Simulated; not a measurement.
Consider the redistribution: `[OH][GaH][CH2][SiH3]` + `C[B](F)[AlH2]` → `CB(F)[SiH3]` + `[OH][GaH][CH2][AlH2]`.

Calculated with an electronic-structure code (gas phase, PBE0-D4/def2-TZVP geometries, no zero-point term in ΔE). CCSD(T)/CBS adds triple-zeta CCSD(T) − MP2 to the extrapolated MP2 energy (def2 sets, frozen cores). DFT in def2-TZVPP. B3LYP here is the variant with VWN-RPA as its local correlation; programs differ in this. For Ga outer-core shells are correlated without core-valence functions, which leaves a few kJ/mol of doubt a bond. Scalar relativity is left out up to krypton. One conformer a species, not always the lowest.

`[OH][GaH][CH2][SiH3]`:

Z-matrix (Å, degrees):
```
C
Ga 1 1.967
Si 1 1.865 2 113.1
H 1 1.093 2 109.5 3 123.6
H 1 1.096 2 107.6 3 -119.6
O 2 1.791 1 117.3 3 57.3
H 2 1.557 1 128.8 3 -122.5
H 3 1.489 1 110.6 2 58.5
H 3 1.490 1 109.8 2 -60.3
H 3 1.489 1 112.5 2 179.4
H 6 0.960 2 114.2 1 -2.4
```

`C[B](F)[AlH2]`:

Cartesian coordinates in Å:
```
C 0.185 -0.193 1.444
B 0.642 0.116 -0.019
F 1.934 0.419 -0.199
Al -0.628 0.135 -1.775
H -0.448 0.635 1.791
H -0.449 -1.084 1.493
H 1.016 -0.302 2.146
H -0.834 -1.172 -2.664
H -1.418 1.447 -2.217
```

`CB(F)[SiH3]`:

```xyz
10

C    -0.022    0.457    1.533
B    -0.631   -0.182    0.251
F    -1.866   -0.679    0.304
Si    0.328   -0.333   -1.549
H     0.278    1.492    1.328
H    -0.696    0.444    2.392
H     0.908   -0.059    1.800
H     0.479   -1.766   -1.933
H     1.683    0.283   -1.509
H    -0.461    0.343   -2.617
```

`[OH][GaH][CH2][AlH2]`:

Cartesian coordinates in Å:
```
O 1.934 0.777 1.405
Ga 1.497 0.047 -0.175
C -0.336 0.298 -0.820
Al -1.675 -0.740 0.119
H 1.227 1.273 1.823
H 2.661 -0.752 -0.833
H -0.339 0.066 -1.890
H -0.559 1.362 -0.674
H -2.319 -0.150 1.447
H -2.090 -2.181 -0.401
```

```
             level  ΔE (kcal/mol)  difference from CCSD(T)/CBS
            PBE-D4           -8.0                         -0.4
          B3LYP-D4           -7.7                         -0.1
           ωB97X-V           -7.4                          0.2
           ωB97M-V           -7.6                          0.0
               PBE           -8.2                         -0.6
            r2SCAN           -8.9                         -1.3
              PBE0           -7.8                         -0.2
             B3LYP           -8.0                         -0.4
     HF/def2-TZVPP           -6.5                          1.1
   CCSD/def2-TZVPP           -7.4                          0.2
CCSD(T)/def2-TZVPP           -7.6                          0.0
     HF/def2-QZVPP           -6.5                          1.1
    MP2/def2-QZVPP           -7.9                         -0.3
      HF/CBS(def2)           -6.5                          1.1
     MP2/CBS(def2)           -7.9                         -0.3
    CCSD/CBS(def2)           -7.3                          0.3
       CCSD(T)/CBS           -7.6                            0
```

Largest T1 diagnostic among the species: 0.014.

In def2-TZVPP, CCSD(T) changes the Hartree–Fock value by −1.1 kcal/mol (the triples alone add −0.3 kcal/mol) and MP2 changes it by −1.4 kcal/mol.

CCSD(T)/CBS has its own doubt, a few kJ/mol and more with outer-core shells, so smaller differences from it don't rank the levels.

Wall-clock times of runs on species here (9 to 11 atoms): PBE-D4/def2-TZVPP single point (4 runs), 2.7 to 4.5 s each on 2 to 4 threads; B3LYP-D4/def2-TZVPP single point (4 runs), 4.7 to 7.5 s each on 2 to 4 threads; B97M-V/def2-TZVPP single point (2 runs), 11 to 12 s each on 2 threads; wB97M-V/def2-TZVPP single point (4 runs), 13 to 19 s each on 2 to 4 threads; PBE0-D4/def2-TZVP relaxation (4 runs), 29 s to 2.2 min each on 2 to 4 threads; CCSD(T)/def2-TZVPP single point (4 runs), 73 s to 3.2 min each on 2 to 4 threads. They ran on Arm Neoverse N1 or Arm Neoverse V1 (where recorded). Some hosts were shared, so the times are rough. The program was a development build.
